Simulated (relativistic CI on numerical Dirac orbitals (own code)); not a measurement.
Computed by Dirac-Coulomb-Breit CI, separate exchange-only KLI orbitals for each configuration, a model potential for QED, valence Slater integrals scaled by 0.85, P86 correlation estimate, and configurations built on the next ion tied to the tabulated ionisation energy (semi-empirical) (own radial code, finite nucleus).

CI space (outside the closed core [Xe] 4f14 5d10): 6s2.6p6, 6s2.6p5.6d, 6s2.6p5.7s, 6s2.6p5.7p, 6s2.6p5.7d, 6s2.6p5.8s, 6s2.6p5.6f, 6s2.6p5.7f, 6s2.6p4.6d2, 6s2.6p5.5f, 6s2.6p5.8p, 6s2.6p5.8d, 6s2.6p5.5g, 6s.6p6.6d, 6s2.6p5.8f. Levels of other configurations are missing.

Configurations that consist of the next ion and one excited electron were tied to the tabulated ionisation energy; Rydberg ones are usually within 1,000 to 3,000 cm⁻¹ and the lowest ones within about 6,000 (9,000 in d shells), while levels on excited terms of the next ion carry the error of that term, and the other configurations can be misplaced by 10,000 cm⁻¹ or more. Rates follow the energies as ν³ (E1, M1) or ν⁵ (E2), so rates, branching and lifetimes can be off by large factors. The fine structure of a lone outer electron comes out too small, for d and f at times inverted, and misplaced configurations move strength between like terms.

Outline of the computed level scheme of Fr II. Lowest level of each configuration: 6s2.6p6 1S_0 at 0.0000 eV; 6s2.6p5.7s 3P°_2 at 12.7085 eV; 6s2.6p5.6d 3P°_0 at 13.5827 eV; 6s2.6p5.7p 3S_1 at 15.1253 eV; 6s2.6p5.8s 3P°_2 at 17.7479 eV; 6s2.6p5.7d 3P°_0 at 18.2532 eV; 6s2.6p5.5f 3D_1 at 18.5014 eV; 6s2.6p5.8p 3S_1 at 18.6322 eV.

Some strong electric-dipole decays among the lowest 45 levels: 6s2.6p5.6d 3D°_1 → 6s2.6p6 1S_0 (7.4e+09 s⁻¹); 6s2.6p5.7s 3P°_1 → 6s2.6p6 1S_0 (1.7e+09 s⁻¹); 6s2.6p5.7d 1P°_1 → 6s2.6p6 1S_0 (1.0e+09 s⁻¹); 6s2.6p5.7s 1P°_1 → 6s2.6p6 1S_0 (1.0e+09 s⁻¹); 6s2.6p5.6d 3P°_1 → 6s2.6p6 1S_0 (4.9e+08 s⁻¹); 6s2.6p5.7d 3P°_0 → 6s2.6p5.7p 3S_1 (2.2e+08 s⁻¹); 6s2.6p5.7p 3D_3 → 6s2.6p5.7s 3P°_2 (2.0e+08 s⁻¹); 6s2.6p5.7d 3F°_4 → 6s2.6p5.7p 3D_3 (1.9e+08 s⁻¹).

Rates of lines that live on the mixing of spin multiplicities can be off by large factors.

LS names give the leading component of a level, which can be under half, so a name can repeat, a term be missing and a line seem to break the LS rules.

Run time: the run behind this took 7.7 s of wall time on one thread (processor not recorded).
